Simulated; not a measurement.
The numbers below are computed, except where a source is named.
Isoelectronic series with 52 electrons, each ion in its NIST ground configuration. Level of theory: Dirac Kohn-Sham, LDA (Slater exchange, Perdew-Wang correlation), spin-unpolarised, spherical densities, finite nucleus; open shells fill j = l - 1/2 first; Fermi nuclear charge, rms radius of each element as measured or else 0.836 A^(1/3) + 0.57 fm (a radial shooting solver on a logarithmic mesh with Libxc functionals). Total energies (hartree) and mean radii <r> (bohr):

ion            configuration  E (hartree)   4d5/2   4d3/2   4p3/2
Te         [Kr] 4d10 5s2 5p4  -6790.97774  0.9788  0.9662  0.8307
Xe2+       [Kr] 4d10 5s2 5p4  -7442.82524  0.8802  0.8693  0.7738
Ba4+       [Kr] 4d10 5s2 5p4   -8129.0951  0.8019  0.7920  0.7237
Ce6+       [Kr] 4d10 5s2 5p4   -8850.1077  0.7379  0.7287  0.6793
Nd8+   [Kr] 4d10 4f2 5s2 5p2   -9606.3773  0.6967  0.6874  0.6463
Sm10+      [Kr] 4d10 4f4 5s2  -10399.3384  0.6605  0.6511  0.6167
Gd12+      [Kr] 4d10 4f4 5s2  -11229.6689  0.6191  0.6101  0.5849
Dy14+      [Kr] 4d10 4f4 5s2  -12097.0694  0.5826  0.5739  0.5559
Er16+          [Kr] 4d10 4f6  -13002.8431  0.5579  0.5490  0.5341
Yb18+          [Kr] 4d10 4f6  -13947.4707  0.5284  0.5197  0.5097
Hf20+          [Kr] 4d10 4f6  -14931.2642  0.5019  0.4933  0.4873
W22+           [Kr] 4d10 4f6  -15954.9807  0.4780  0.4695  0.4666
Os24+          [Kr] 4d10 4f6  -17019.4037  0.4562  0.4478  0.4476
Pt26+          [Kr] 4d10 4f6  -18125.4757  0.4364  0.4280  0.4299
Hg28+          [Kr] 4d10 4f6  -19274.1034  0.4183  0.4099  0.4135
Pb30+          [Kr] 4d10 4f6  -20466.3557  0.4016  0.3932  0.3983
Po32+          [Kr] 4d10 4f6  -21703.3128  0.3862  0.3778  0.3841
Rn34+          [Kr] 4d10 4f6  -22986.0689  0.3719  0.3635  0.3708
Ra36+          [Kr] 4d10 4f6  -24316.3572  0.3587  0.3502  0.3584
Th38+          [Kr] 4d10 4f6  -25695.3093  0.3464  0.3379  0.3467

Time and hardware: 20 timed runs behind this took 0.1 to 0.13 s of wall time each (median 0.1 s), on one thread (processor not recorded).
